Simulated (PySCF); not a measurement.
Cl$_{5}$OSi$_{2}$, charge +1, singlet, at a GFN2-xTB geometry (a state made from the parent by changing its charge); PySCF with WB97X/STO-3G.

Starting point, a job that works:

Here is a job for PySCF.
```python
from pyscf import gto, scf, dft

mol = gto.M(
    atom='''
Cl
Si 1 1.930819
Cl 2 1.930584 1 128.542961
O  2 1.558912 3 115.655983 1 179.940249
Si 4 1.753683 3 144.799166 2 178.391089
Cl 5 1.976472 4 101.824108 3 -49.064796
Cl 5 1.976468 4 102.611529 6 -119.743321
Cl 5 1.976013 4 101.615946 6 120.249887
''',
    basis='sto-3g',
    charge=1,
    spin=0,
    verbose=3,
)

mf = dft.RKS(mol)
mf.xc = 'wb97x'
mf.kernel()
mf.analyze()
```

It converges to -2922.39372 Eh.

Edit:
```diff
 Si 4 1.753683 3 144.799166 2 178.391089
-Cl 5 1.976472 4 101.824108 3 -49.064796
+Cl 5 1.976472 5 101.824108 3 -49.064796
 Cl 5 1.976468 4 102.611529 6 -119.743321
```

Task: What does the program do after this edit?

Result: Row 6 names one atom for both the bond and the angle. The run stops with an error: `numpy.linalg.LinAlgError: A singular matrix detected: slice(s) [0] are singular.`.

Edit:
```diff
     charge=1,
-    spin=0,
+    spin=1,
 )
```

Task: What happens when this is run?

Result: spin was given the multiplicity 2S+1, but PySCF reads 2S. The run stops with an error: `RuntimeError: Electron number 120 and spin 1 are not consistent`.

Edit:
```diff
 Si 4 1.753683 3 144.799166 2 178.391089
-Cl 5 1.976472 4 101.824108 3 -49.064796
+Cl 8 1.976472 4 101.824108 3 -49.064796
 Cl 5 1.976468 4 102.611529 6 -119.743321
```

Task: Predict the outcome of the edited job.

Result: Row 6 of the Z-matrix refers to an atom that comes later. The run stops with an error: `IndexError: list index out of range`.

Edit:
```diff
 mf = dft.RKS(mol)
-mf.xc = 'wb97x'
+mf.xc = 'wbb97x'
 mf.kernel()
```

Task: What happens when this is run?

Result: The functional is misspelt as wbb97x. The run stops with an error: `KeyError: "LibXCFunctional: name 'WBB97X' not found."`.
